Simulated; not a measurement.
Harmonic frequencies (cm⁻¹) at PBE0-D4/def2-TZVP from the program: 42, 250, 420, 456, 532, 689, 828, 832, 1156, 1307, 1945, 1950.

Each molecule was computed in one conformer, which needn't be the lowest.

(1) Which molecule is it?
A. `C=CC(=O)Cl`
B. `CC(=O)F`
C. `O=C(F)C(=O)F`
D. `F[P+](F)(F)[Cu-][Cl]`

## Answers

(1) C.

Wall times of runs on species here: PBE0-D4/def2-TZVP vibrational analysis (4 runs), 36 to 94 s each. They ran on 2 to 4 threads of various AMD EPYC, Arm Neoverse and Intel Xeon processors, plus one NVIDIA H100 GPU for one of the runs. Shared hosts and GPUs; development build.
